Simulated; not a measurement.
Ra29+, configuration [Kr] 4d10 4f12 7p1 (not the ground configuration).

Calculated with a radial shooting solver on a logarithmic mesh with Libxc functionals: Dirac Kohn-Sham, BLYP, spin-unpolarised, spherical densities, finite nucleus; open shells are shared between the two j in proportion to 2j + 1; Fermi nuclear charge, rms radius 5.7211 fm.

Energy parts (eV):
| part | energy |
|---|---|
| total | -670196.54 |
| kinetic | 803474.30 |
| electron-nucleus | -1661334.30 |
| Hartree | 198774.22 |
| exchange-correlation | -11110.76 |

Orbitals (lengths in bohr, moments of r in powers of bohr):
| orbital | occ. | eigenvalue (eV) | <r^2> |
|---|---|---|---|
| 1s1/2 | 2 | -104815.7 | 0.0002964 |
| 2s1/2 | 2 | -19970.76 | 0.004396 |
| 2p1/2 | 2 | -19279.82 | 0.003053 |
| 2p3/2 | 4 | -16201.38 | 0.004222 |
| 3s1/2 | 2 | -5602.825 | 0.02834 |
| 3p1/2 | 2 | -5286.351 | 0.02554 |
| 3p3/2 | 4 | -4582.879 | 0.03168 |
| 3d3/2 | 4 | -4069.133 | 0.02388 |
| 3d5/2 | 6 | -3922.872 | 0.02553 |
| 4s1/2 | 2 | -1992.448 | 0.1294 |
| 4p1/2 | 2 | -1850.673 | 0.1291 |
| 4p3/2 | 4 | -1663.825 | 0.1549 |
| 4d3/2 | 4 | -1434.122 | 0.1530 |
| 4d5/2 | 6 | -1398.324 | 0.1609 |
| 4f5/2 | 5.14286 | -1099.364 | 0.1484 |
| 4f7/2 | 6.85714 | -1089.864 | 0.1518 |
| 7p1/2 | 0.333333 | -369.0446 | 2.865 |
| 7p3/2 | 0.666667 | -353.1822 | 3.203 |

The highest occupied level is 7p3/2 at -353.18 eV. The electron density at the nucleus is 4.427e+06 e/bohr^3. The density falls to 0.001 e/bohr^3 at r = 2.65 bohr.

Time and hardware: the calculation behind this took 0.15 s of wall time on one thread (processor not recorded).
